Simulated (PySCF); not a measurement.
Q: Write Cartesian coordinates for [RuCp(CO)2(NH3)]+ (`[NH3]->[Ru+2]1234(<-[C-]#[O+])(<-[C-]#[O+])<-[cH]5[cH]->1[cH]->2[cH-]->3[cH]->45`) as optimised with PBE0-D3(BJ)/def2-SVP. (Charge +1 and singlet state.)

A: 
```xyz
19
C7H8NO2Ru angstrom
Ru     0.060    0.209   -0.402
C      0.813    1.101    1.465
C      1.348   -0.229    1.380
C      0.270   -1.142    1.377
C     -0.954   -0.392    1.497
C     -0.608    0.981    1.580
H      1.387    2.025    1.525
H      2.405   -0.488    1.312
H      0.355   -2.228    1.329
H     -1.960   -0.803    1.576
H     -1.308    1.810    1.690
C      1.559    0.423   -1.530
O      2.503    0.580   -2.145
C     -0.845    1.598   -1.300
O     -1.383    2.478   -1.783
N     -0.807   -1.279   -1.699
H     -1.780   -1.469   -1.458
H     -0.310   -2.169   -1.644
H     -0.805   -1.013   -2.686
```

Orientation and origin are arbitrary. Atoms count from 1 in this order. The 5 C–C bonds span 1.413 Å (C3–C4) to 1.441 Å (C4–C5), a spread of 0.028 Å. N16 (nitrogen bonded to Ru and 3 H) is distorted tetrahedral (angles from 106.2° to 113.6°). The C–Ru distances run from 1.885 Å (Ru1–C14) to 2.244 Å (Ru1–C4), a spread of 0.359 Å. Ru1 (ruthenium bonded to 7 C and N) has angles from 36.7° to 158.0°.

Bonds between heavy atoms (Å): Ru1–C2 2.202, Ru1–C3 2.243, Ru1–C4 2.244, Ru1–C5 2.235, Ru1–C6 2.230, Ru1–C12 1.888, Ru1–C14 1.885, Ru1–N16 2.156, C2–C3 1.436, C2–C6 1.430, C3–C4 1.413, C4–C5 1.441, C5–C6 1.418, C12–O13 1.138, C14–O15 1.138.

Method used: PBE0-D3(BJ)/def2-SVP geometry optimisation, gas phase, def2 core potentials past Kr in PySCF.

Point group: near Cs, missed by 0.25 Å at most; the miss may be what the optimiser left on a soft mode. Not checked by PBE0-D3(BJ)/def2-SVP frequencies. Torsions: Ru1–C2–C3–Ru1 0°, Ru1–C2–C6–Ru1 0°, Ru1–C3–C4–Ru1 0°, Ru1–C4–C5–Ru1 0°, Ru1–C5–C6–Ru1 0°.

The run took 9.8 min of wall time on Arm Neoverse V1, one thread, shared host with 32 logical CPUs at a one-minute load of 11, and the process peaked at 1.1 GiB of memory. This is the geometry optimisation.
